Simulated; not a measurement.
`[SiH3][GeH2][GaH2]` + `CC[SiH2]F` → `CC([SiH3])[SiH2]F` + `[GaH2][GeH3]`  (formal exchange of groups at the Si–Ge bond)

Calculated with an electronic-structure code (gas phase, PBE0-D4/def2-TZVP geometries, no zero-point term in ΔE). CCSD(T)/CBS adds triple-zeta CCSD(T) − MP2 to the extrapolated MP2 energy (def2 sets, frozen cores). This one scheme is used for every species. Functionals use def2-TZVPP. For Ga, Ge outer-core shells are correlated without core-valence functions, which leaves a few kJ/mol of doubt a bond. Scalar relativity is left out up to krypton. Each species was taken in one conformer, which may not be the lowest.

`[SiH3][GeH2][GaH2]`:

Z-matrix (Å, degrees):
```
Si
Ge 1 2.384
H 1 1.488 2 109.9
H 1 1.487 2 111.4 3 120.5
H 1 1.488 2 109.8 3 -119.0
Ga 2 2.438 1 110.3 3 59.2
H 2 1.542 1 107.5 3 -178.5
H 2 1.542 1 107.6 3 -63.2
H 6 1.571 2 120.3 1 -88.7
H 6 1.571 2 120.2 1 88.9
```

`CC[SiH2]F`:

Z-matrix (Å, degrees):
```
C
C 1 1.527
H 1 1.092 2 111.3
H 1 1.093 2 111.5 3 120.1
H 1 1.093 2 111.4 3 -119.8
Si 2 1.859 1 114.0 3 60.3
H 2 1.097 1 110.7 3 -178.9
H 2 1.096 1 110.7 3 -61.9
F 6 1.606 2 109.3 1 -59.8
H 6 1.486 2 111.3 1 58.2
H 6 1.486 2 111.7 1 -178.5
```

`CC([SiH3])[SiH2]F`:

Cartesian coordinates in Å:
```
C -0.869 1.260 0.363
C -0.430 -0.126 -0.138
Si 0.231 -1.179 1.273
Si 0.789 -0.001 -1.535
F 0.152 0.875 -2.720
H -0.022 1.821 0.767
H -1.615 1.181 1.158
H -1.304 1.858 -0.440
H -1.296 -0.673 -0.536
H 1.432 -0.536 1.872
H 0.604 -2.539 0.800
H -0.811 -1.303 2.328
H 2.025 0.696 -1.097
H 1.115 -1.336 -2.095
```

`[GaH2][GeH3]`:

Cartesian coordinates in Å:
```
Ga -0.388 1.330 0.275
Ge 0.289 -0.975 -0.173
H 0.591 2.519 -0.041
H -1.813 1.650 0.854
H -0.457 -2.001 0.700
H -0.021 -1.325 -1.644
H 1.800 -1.197 0.029
```

| level | ΔE (eV) |
| --- | --- |
| r2SCAN-D4 | 0.31 |
| PBE | 0.38 |
| MP2/def2-TZVPP | 0.24 |
| SCS-MP2/def2-TZVPP | 0.24 |

Question: What does CCSD(T)/CBS give? (Best estimate.)

Answer: The calculation gave: +0.29 eV. The listed levels differ from it by 0.02, 0.09, -0.05, -0.05 eV.

Largest T1 diagnostic among the species: 0.013.

The D4 term adds −0.05 eV with B3LYP and −0.03 eV with PBE0; it sums over pairs of atoms, weighted by their polarisabilities, and B3LYP, whose exchange is more repulsive, gets the larger term.

B3LYP here is the variant with VWN-RPA as its local correlation; programs differ in this.

CCSD(T)/CBS has its own doubt, a few kJ/mol and more with outer-core shells, so smaller differences from it don't rank the levels.

Wall-clock times of runs on species here (7 to 14 atoms): PBE0-D4/def2-TZVPP single point (4 runs), 0.85 to 4.8 s each on 2 to 4 threads; r2SCAN-D4/def2-TZVPP single point (4 runs), 1.3 to 7.5 s each on 2 to 4 threads; CCSD(T)/def2-TZVPP single point (4 runs), 3.5 s to 17 min each on 2 to 4 threads, plus one NVIDIA H100 GPU for 2 of the runs; PBE0-D4/def2-TZVP relaxation (4 runs), 5.5 to 42 s each on 2 to 4 threads, plus one NVIDIA H100 GPU for 2 of the runs; PBE0-D4/def2-TZVP vibrational analysis (3 runs), 24 s to 1.7 min each on 2 to 4 threads, plus one NVIDIA H100 GPU for 2 of the runs. They ran on AMD EPYC 7R13 or Arm Neoverse V1 (where recorded). Some hosts and some GPUs were shared with other jobs. The program was a development build.
